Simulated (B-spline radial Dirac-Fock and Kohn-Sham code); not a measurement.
**Fr⁶⁺: non-radiative channels of the 3s vacancy**

System: the Fr⁶⁺ ion, [Xe] 4f14 5d10 6s2 6p1.

Input file task.json (cfg lists n, l and occupation; rrms is the nuclear radius in fm):

```json
{"items": [{
  "Z": 87,
  "q": 6,
  "cfg": [[1, 0, 2], [2, 0, 2], [2, 1, 6], [3, 0, 2], [3, 1, 6], [3, 2, 10], [4, 0, 2], [4, 1, 6], [4, 2, 10], [4, 3, 14], [5, 0, 2], [5, 1, 6], [5, 2, 10], [6, 0, 2], [6, 1, 1]],
  "A": 223,
  "rrms": 5.6951,
  "do": ["binding", "quiet", "decay"],
  "holes": ["K", "L1", "L2", "L3", "M1", "M2", "M3", "M4", "M5", "N1", "N2", "N3", "N4", "N5", "N6", "N7"]
}]}
```

Launch: `python xray_run.py task.json out`

These are calculated numbers from a radial atomic solver; the model is independent-particle rates on relativistic LDA orbitals of the hole state (multipoles up to L = 3, Coulomb Auger matrix elements, transition energies from Dirac-Fock). Kinetic energies are configuration averages from the vacuum level; the two-hole energies are estimated from single-hole states.

```
transition  kinetic energy (eV)  width (meV)  share (%)
   M1-M3N3                26.32         1040        5.6
   M1-M2O2                47.27          283        1.5
   M1-M2O3                84.43          357        1.9
   M1-M2O5                177.0          248        1.3
   M1-M4N1                237.2          516        2.8
   M1-M3N4                262.5          277        1.5
   M1-M3N5                295.0          556        3.0
   M1-M5N1                372.6          711        3.9
   M1-M3N6                607.8         3980       21.6
   M1-M3N7                616.3         4880       26.5
   M1-M3O1                648.3          230        1.2
   M1-M5N3                691.6          227        1.2
   M1-M3O2                705.5          228        1.2
   M1-M5N4                928.3          258        1.4
   M1-M5N5                961.7          355        1.9
   M1-M5N7               1283.5          347        1.9
```

Coster-Kronig rates are the weakest part of this model and often come out 1.5 to 2.5 times too large. The listed channels hold 79 % of the non-radiative rate. Summed by principal shells, of 18.4 eV in all: MMN 78.4 %, MMO 12.6 %, MNN 6.3 %, MNO 1.5 %, MMP 1.0 %.
